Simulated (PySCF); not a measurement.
## `Cc1nnc(C=O)n1C`, C5H7N3O

Geometry (Å), atoms numbered from 1 in this order:
```xyz
16

C    -2.195   -0.866   -0.025
C    -0.731   -0.910   -0.223
N    -0.058   -1.952   -0.666
N     1.223   -1.635   -0.717
C     1.360   -0.392   -0.306
C     2.614    0.321   -0.217
O     2.743    1.463    0.157
N     0.122    0.115    0.023
C    -0.166    1.431    0.513
H    -2.609   -1.830   -0.303
H    -2.646   -0.091   -0.646
H    -2.437   -0.661    1.018
H     3.469   -0.299   -0.534
H     0.377    1.609    1.442
H     0.161    2.177   -0.213
H    -1.235    1.529    0.687
```

Level of theory: GIAO B97-2/pcSseg-1 magnetisability, rotational g tensor and spin-rotation constants, non-relativistic, gas phase in PySCF. Geometry: GFN2-xTB.

(1) Give the nuclear spin-rotation constants along the inertial axes (H = +C I·J) beside the isotropic shieldings.

## Answers

(1) Rotational constants 3.2852, 1.4145, 1.0011 GHz. A star marks the isotopologue with that one atom substituted, in its own axes.
```csv
atom,isotope,Caa (kHz),Cbb (kHz),Ccc (kHz),mean (kHz),σ (ppm)
N3,14N,0.889,0.317,0.065,0.424,-98.4
N4,14N,1.135,0.293,0.056,0.495,-135.5
N8,14N,0.359,0.231,0.057,0.216,74.6
H10,1H,0.000,-0.091,-0.109,-0.067,28.6
H11,1H,-0.334,-0.093,-0.024,-0.150,29.5
H12,1H,-0.334,-0.092,-0.025,-0.150,29.5
H13,1H,-0.105,0.099,-0.082,-0.029,21.6
H14,1H,-0.206,-0.125,-0.008,-0.113,27.7
H15,1H,-0.210,-0.125,-0.007,-0.114,27.7
H16,1H,-0.051,-0.065,-0.110,-0.075,28.3
C1,13C*,0.439,0.195,0.128,0.254,173.4
C2,13C*,1.562,0.498,0.217,0.759,32.5
C5,13C*,1.530,0.537,0.211,0.759,30.5
C6,13C*,1.687,0.615,0.232,0.845,1.5
O7,17O*,-2.692,-1.255,0.013,-1.312,-295.5
C9,13C*,0.590,0.210,0.162,0.321,153.0
```
For the geometry as given, no vibrational averaging.

The PySCF run behind this (16 atoms in its input) took 40 s of wall time on one thread of Arm Neoverse V1, with a peak memory of 0.82 GiB. The host was shared with other jobs, which can slow a run.
